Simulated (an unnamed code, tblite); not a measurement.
Cost and result up the ladder for Cu(AsH3)(vinyl) (C₂H₆AsCu) (10 atoms). Charge 0, multiplicity 1. Geometry: PBE0-D4/def2-SVP.

```xyz
10

Cu   -0.292   -0.071   -0.200
As   -1.295   -2.127    0.190
H    -0.554   -3.408   -0.123
H    -2.587   -2.495   -0.503
H    -1.727   -2.509    1.588
C     0.530    1.616   -0.526
C     1.617    2.092    0.103
H     0.111    2.294   -1.290
H     2.144    1.531    0.885
H     2.053    3.078   -0.124
```

The unnamed code on 4 threads of Arm Neoverse V2 on a shared host; xTB runs through tblite. Times are rough, summed over both states, and most runs start from the orbitals of an earlier one. PBE0-D4/def2-TZVP serves as the yardstick here, not as an exact answer. The other state is a doublet.

The xTB rows come from tblite.

Raw xTB energies of ions are shifted by several eV.

| level | functions | wall time | vertical IE (eV) | difference from PBE0-D4/def2-TZVP (eV) |
| --- | --- | --- | --- | --- |
| GFN2-xTB | 32 | - | 11.78 | 3.95 |
| GFN1-xTB | 38 | - | 12.96 | 5.12 |
| PBE-D4/def2-TZVP | 191 | 6.6 s | 7.88 | 0.04 |
| PBE0-D4/def2-TZVP | 191 | 15 s | 7.84 | 0.00 |
| r2SCAN-D4/def2-TZVP (with forces) | 191 | 18 s | 7.79 | -0.05 |
